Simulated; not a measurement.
The numbers below are computed, except where a source is named.
All-electron atom: Fl I in [Rn] 5f14 6d10 7s2 7p2 (a chosen configuration; the ground configuration is not known).

Level of theory: Dirac Kohn-Sham, LDA (Slater exchange, Perdew-Wang correlation), spin-unpolarised, spherical densities, finite nucleus; open shells fill j = l - 1/2 first; Fermi nuclear charge, rms radius 6.1 fm (estimated from 0.836 A^(1/3) + 0.57 fm) (a radial shooting solver on a logarithmic mesh with Libxc functionals).

Energy parts (eV):
part                       energy
total                 -1353008.34
kinetic                1971251.10
electron-nucleus      -3784616.15
Hartree                 479550.82
exchange-correlation    -19194.10

Orbitals (lengths in bohr, moments of r in powers of bohr; r(max) is where P^2 peaks):
| orbital | occ. | eigenvalue (eV) | r(max) |
|---|---|---|---|
| 1s1/2 | 2 | -200774.3 | 0.005027 |
| 2s1/2 | 2 | -41153.51 | 0.03345 |
| 2p1/2 | 2 | -40213.55 | 0.02145 |
| 2p3/2 | 4 | -28213.87 | 0.03386 |
| 3s1/2 | 2 | -11070.28 | 0.09667 |
| 3p1/2 | 2 | -10585.55 | 0.08755 |
| 3p3/2 | 4 | -7675.883 | 0.1115 |
| 3d3/2 | 4 | -6890.139 | 0.08411 |
| 3d5/2 | 6 | -6404.409 | 0.08991 |
| 4s1/2 | 2 | -3187.574 | 0.2143 |
| 4p1/2 | 2 | -2944.903 | 0.2082 |
| 4p3/2 | 4 | -2110.959 | 0.2519 |
| 4d3/2 | 4 | -1727.546 | 0.2378 |
| 4d5/2 | 6 | -1595.579 | 0.2489 |
| 4f5/2 | 6 | -1092.696 | 0.2027 |
| 4f7/2 | 8 | -1053.629 | 0.2074 |
| 5s1/2 | 2 | -840.7322 | 0.4257 |
| 5p1/2 | 2 | -730.2309 | 0.4283 |
| 5p3/2 | 4 | -487.3290 | 0.5101 |
| 5d3/2 | 4 | -325.0059 | 0.5254 |
| 5d5/2 | 6 | -291.0871 | 0.5481 |
| 6s1/2 | 2 | -158.4135 | 0.8379 |
| 6p1/2 | 2 | -117.3695 | 0.8751 |
| 5f5/2 | 6 | -98.5027 | 0.5842 |
| 5f7/2 | 8 | -91.1158 | 0.5964 |
| 6p3/2 | 4 | -64.5477 | 1.066 |
| 6d3/2 | 4 | -17.2831 | 1.257 |
| 7s1/2 | 2 | -13.4199 | 1.907 |
| 6d5/2 | 6 | -12.9833 | 1.334 |
| 7p1/2 | 2 | -5.1785 | 2.252 |
| 7p3/2 | 0 | -1.5718 | 3.242 |

The highest occupied level is 7p1/2 at -5.179 eV. The density falls to 0.001 e/bohr^3 at r = 4.45 bohr. The electron density at the nucleus is 4.175e+07 e/bohr^3. Summed over all electrons, <r^2> = 83.49 bohr^2, which gives a Langevin (diamagnetic) susceptibility term of -66.1 x 10^-6 cm^3/mol.

Timing: the run behind this needed 0.32 s on one thread of Arm Neoverse N1. The host was shared with other jobs, which can slow a run.
